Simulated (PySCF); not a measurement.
Someone meant to run CASSCF(6,4)/STO-3G in PySCF on C3H11NOSi (SMILES CO[Si](C)(C)N), singlet, geometry from GFN2-xTB.

The PySCF input:
```python
from pyscf import gto, scf, mcscf
import numpy

mol = gto.M(
    atom='''
C     2.21239331   -0.34156992   -0.77647161
O     1.17338413   -0.60906726    0.11912707
Si   -0.34419788    0.02457980    0.15623892
C    -0.29245394    1.90628949    0.43570118
C    -1.30416798   -0.40754181   -1.42911162
N    -1.16889614   -0.69054450    1.49097652
H     2.49423432    0.71385671   -0.74364073
H     3.06961090   -0.95056232   -0.48590807
H     1.92170554   -0.59553999   -1.79893795
H    -1.28267164    2.30648762    0.62112202
H     0.11475066    2.42705857   -0.42645822
H     0.32888601    2.15615604    1.29089898
H    -0.89884834    0.10891629   -2.29474542
H    -2.34981210   -0.13410618   -1.34585395
H    -1.25804778   -1.47322630   -1.63417108
H    -0.84564801   -0.46482102    2.41758320
H    -1.37481766   -1.67505361    1.44220646
''',
    basis='sto-3g',
    verbose=4,
)

mf = scf.RHF(mol)
mf.kernel()
mc = mcscf.CASSCF(mf, 46, 6)
mc.fix_spin_(ss=0.0)
mc.kernel()
occ = numpy.linalg.eigvalsh(mc.fcisolver.make_rdm1(mc.ci, mc.ncas, mc.nelecas))[::-1]
ss = mc.fcisolver.spin_square(mc.ci, mc.ncas, mc.nelecas)[0]
print('natural occupations', occ.round(4), ' <S^2>', round(ss, 4))
```

The log (banner, timings and long lists left out):

```

******** <class 'pyscf.scf.hf.RHF'> ********
method = RHF
initial guess = minao
damping factor = 0
level_shift factor = 0
DIIS = <class 'pyscf.scf.diis.CDIIS'>
diis_start_cycle = 1
diis_space = 8
diis_damp = 0
SCF conv_tol = 1e-09
SCF conv_tol_grad = None
SCF max_cycles = 50
direct_scf = True
direct_scf_tol = 1e-13
Set gradient conv threshold to 3.16228e-05
Initial guess from minao.
init E= -532.489748516993
  HOMO = -0.295369140946932  LUMO = 0.244347456358589  gap/eV = 14.68644
cycle= 1 E= -531.780822802851  delta_E= 0.709  |g|= 0.534  |ddm|= 4.73
  HOMO = -0.183697065930209  LUMO = 0.505036342189198  gap/eV = 18.74139
cycle= 2 E= -531.879349252609  delta_E= -0.0985  |g|= 0.141  |ddm|= 0.927
  HOMO = -0.304345273060497  LUMO = 0.474909897988248  gap/eV = 21.20461
cycle= 3 E= -531.885923656155  delta_E= -0.00657  |g|= 0.0279  |ddm|= 0.22
  HOMO = -0.306690365228216  LUMO = 0.472621982889418  gap/eV = 21.20617
cycle= 4 E= -531.886360662335  delta_E= -0.000437  |g|= 0.00554  |ddm|= 0.0663
  HOMO = -0.307266869028215  LUMO = 0.473902066268232  gap/eV = 21.25669
cycle= 5 E= -531.886377737053  delta_E= -1.71e-05  |g|= 0.00126  |ddm|= 0.0138
  HOMO = -0.307059888428491  LUMO = 0.474167393671731  gap/eV = 21.25828
cycle= 6 E= -531.886378843394  delta_E= -1.11e-06  |g|= 0.000213  |ddm|= 0.00396
  HOMO = -0.307205087379513  LUMO = 0.474060062318345  gap/eV = 21.25931
cycle= 7 E= -531.886378876024  delta_E= -3.26e-08  |g|= 4.47e-05  |ddm|= 0.00071
  HOMO = -0.307201845032998  LUMO = 0.474059750372045  gap/eV = 21.25921
cycle= 8 E= -531.8863788776  delta_E= -1.58e-09  |g|= 1.07e-05  |ddm|= 0.000153
  HOMO = -0.30720361263406  LUMO = 0.474060006499431  gap/eV = 21.25927
cycle= 9 E= -531.886378877682  delta_E= -8.19e-11  |g|= 2.5e-06  |ddm|= 3.23e-05
  HOMO = -0.307203212570705  LUMO = 0.474060273259951  gap/eV = 21.25926
Extra cycle  E= -531.886378877687  delta_E= -4.55e-12  |g|= 1.03e-06  |ddm|= 5.22e-06
converged SCF energy = -531.886378877687
Traceback (most recent call last):
  File "input.py", line 32, in <module>
  File "site-packages/pyscf/mcscf/mc1step.py", line 870, in kernel
  File "site-packages/pyscf/mcscf/casci.py", line 878, in check_sanity
AssertionError
```

Q: Why isn't this the intended calculation, and what should change?

A: The active space reaches past the basis. The run stops with an error: `AssertionError`. Mend: 4 orbitals.
```diff
 mf.kernel()
-mc = mcscf.CASSCF(mf, 46, 6)
+mc = mcscf.CASSCF(mf, 4, 6)
 mc.fix_spin_(ss=0.0)
```
The mended run converges to -531.89895 Eh.
